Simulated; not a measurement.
Reactions of `C[O][Ge][F]`.

Calculated with an electronic-structure code (gas phase, PBE0-D4/def2-TZVP geometries, no zero-point term in ΔE). CCSD(T)/CBS adds triple-zeta CCSD(T) − MP2 to the extrapolated MP2 energy (def2 sets, frozen cores). This one scheme is used for every species. Functionals use def2-TZVPP. Triplets are unrestricted, without spin–orbit coupling. For Ge outer-core shells are correlated without core-valence functions, which leaves a few kJ/mol of doubt a bond. Scalar relativity is left out up to krypton. Each species was taken in one conformer, which may not be the lowest.

| reaction | B2PLYP (kJ/mol) | CCSD/CBS(def2) (kJ/mol) | PBE-D4 (kJ/mol) | CCSD(T)/CBS(def2) (kJ/mol) |
| --- | --- | --- | --- | --- |
| `C[O][Ge][F]` + tert-butanol → `CC(C)(C)[O][Ge][F]` + CH₃OH | 5 | 2 | 2 | 1 |
| `C[O][Ge][F]` + H₂S → `[F][Ge][SH]` + CH₃OH | 9 | 7 | -2 | 7 |
| `C[O][Ge][F]` + NH₃ → `[NH2][Ge][F]` + CH₃OH | 32 | 28 | 31 | 30 |
| `C[O][Ge][F]` + `[SiH3]N[SiH3]` → `[F][Ge][N]([SiH3])[SiH3]` + CH₃OH | 25 | 16 | 18 | 14 |
| `C[O][Ge][F]` + `CNCN` → `CNCNC` + `[OH][Ge][F]` | -19 | -23 | -20 | -23 |
| `C[O][Ge][F]` + H₂O → `C[O][Ge][OH]` + H–F | 38 | 35 | 38 | 34 |
| `C[O][Ge][F]` + CH₃OH → `C[O][Ge][O]C` + H–F | 39 | 33 | 36 | 30 |
| `C[O][Ge][F]` + H₂ → `C[O][GeH]` + H–F | 130 | 119 | 128 | 122 |
| `C[O][Ge][F]` → `[CH2]` (triplet) + `[OH][Ge][F]` | 375 | 369 | 390 | 380 |
| `C[O][Ge][F]` → `[F][GeH]` + `C=O` | 231 | 235 | 238 | 239 |

Largest T1 diagnostic: 0.016, for `C[O][GeH]`.

Wall-clock times of runs on species here: PBE0-D4/def2-TZVP vibrational analysis (19 runs), 0.15 s to 2.9 min each. They ran on 2 to 8 threads of AMD EPYC 7R13 or Arm Neoverse V1 (where recorded), plus one NVIDIA H100 GPU for one of the runs. Some shared hosts and GPUs; development build.
